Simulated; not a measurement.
`FC(F)(F)SC(F)(F)F` + `[OH][SnH]([F])[F]` → `[F][SnH]([F])[O]C(F)(F)F` + `FC(F)(F)S`  (substitution at a C–S bond)

Calculated with an electronic-structure code (gas phase, PBE0-D4/def2-TZVP geometries, no zero-point term in ΔE). CBS: MP2 limit from def2 TZ/QZ plus the TZ coupled-cluster correction, frozen cores. Functionals use def2-TZVPP. B3LYP here is the variant with VWN-RPA as its local correlation; programs differ in this. Elements past krypton have def2 core potentials. For Sn outer-core shells are correlated without core-valence functions, which leaves a few kJ/mol of doubt a bond. One conformer a species, not always the lowest.

`FC(F)(F)SC(F)(F)F`:

```xyz
9

F     0.107   -1.437    1.268
C     0.554   -1.278    0.029
F    -0.392   -1.700   -0.799
F     1.631   -2.043   -0.134
S     1.101    0.422   -0.320
C    -0.463    1.313   -0.056
F    -1.425    0.932   -0.885
F    -0.189    2.595   -0.285
F    -0.925    1.196    1.182
```

`[OH][SnH]([F])[F]`:

```xyz
6

O    -1.179    0.049    0.998
Sn    0.229   -0.305   -0.272
F     1.862    0.296    0.500
F    -0.001    0.899   -1.730
H    -1.225    0.968    1.278
H     0.312   -1.908   -0.774
```

`[F][SnH]([F])[O]C(F)(F)F`:

```xyz
9

F    -2.336   -0.608   -0.373
Sn   -0.850    0.214   -1.201
F    -1.021    2.059   -0.828
O     0.763   -0.425   -0.286
C     0.980   -0.309    1.021
F     2.079    0.402    1.266
F    -0.045    0.305    1.647
F     1.137   -1.502    1.591
H    -0.708   -0.135   -2.838
```

`FC(F)(F)S`:

Cartesian coordinates in Å:
```
F 0.190 -0.199 -1.652
C -0.153 -0.166 -0.367
F -0.252 -1.421 0.070
F -1.369 0.374 -0.274
S 1.099 0.783 0.520
H 0.485 0.629 1.704
```

```csv
level,ΔE (kJ/mol),difference from CCSD(T)/CBS
PBE-D4,-34.2,12.2
PBE0-D4,-46.2,0.2
B3LYP-D4,-44.7,1.7
ωB97X-V,-50.3,-3.9
ωB97M-V,-48.1,-1.7
r2SCAN,-45.0,1.4
PBE0,-47.0,-0.6
HF/def2-TZVPP,-77.5,-31.1
SCS-MP2/def2-TZVPP,-50.4,-4.0
CCSD/def2-TZVPP,-57.4,-11.0
CCSD(T)/def2-TZVPP,-53.0,-6.6
HF/def2-QZVPP,-78.2,-31.8
MP2/def2-QZVPP,-44.0,2.4
SCS-MP2/def2-QZVPP,-47.2,-0.8
HF/CBS(def2),-78.3,-31.9
CCSD/CBS(def2),-50.9,-4.5
CCSD(T)/CBS,-46.4,0
```

Largest T1 diagnostic among the species: 0.015.

In def2-TZVPP, CCSD(T) changes the Hartree–Fock value by +24.6 kJ/mol (the triples alone add +4.4 kJ/mol) and MP2 changes it by +30.0 kJ/mol. From PBE to PBE0 (25 % exact exchange), in def2-TZVPP and without D4, ΔE moves by −11.7 kJ/mol.

CCSD(T)/CBS has its own doubt, a few kJ/mol and more with outer-core shells, so smaller differences from it don't rank the levels.

Wall times of runs on species here (6 to 9 atoms): PBE0-D4/def2-TZVPP single point (4 runs), 1.4 to 3.7 s each on 2 threads, plus one NVIDIA H100 GPU for 2 of the runs; wB97X-V/def2-TZVPP single point (4 runs), 3.1 to 11 s each on 2 threads, plus one NVIDIA H100 GPU for 2 of the runs; MP2/def2-QZVPP single point (4 runs), 4 to 13 s each on 2 threads, plus one NVIDIA H100 GPU for 2 of the runs; PBE0-D4/def2-TZVP vibrational analysis (3 runs), 49 s to 2.6 min each on 2 threads, plus one NVIDIA H100 GPU for one of the runs. The processor was AMD EPYC 7R13 (where recorded). Some hosts and some GPUs were shared, and the program was a development build.
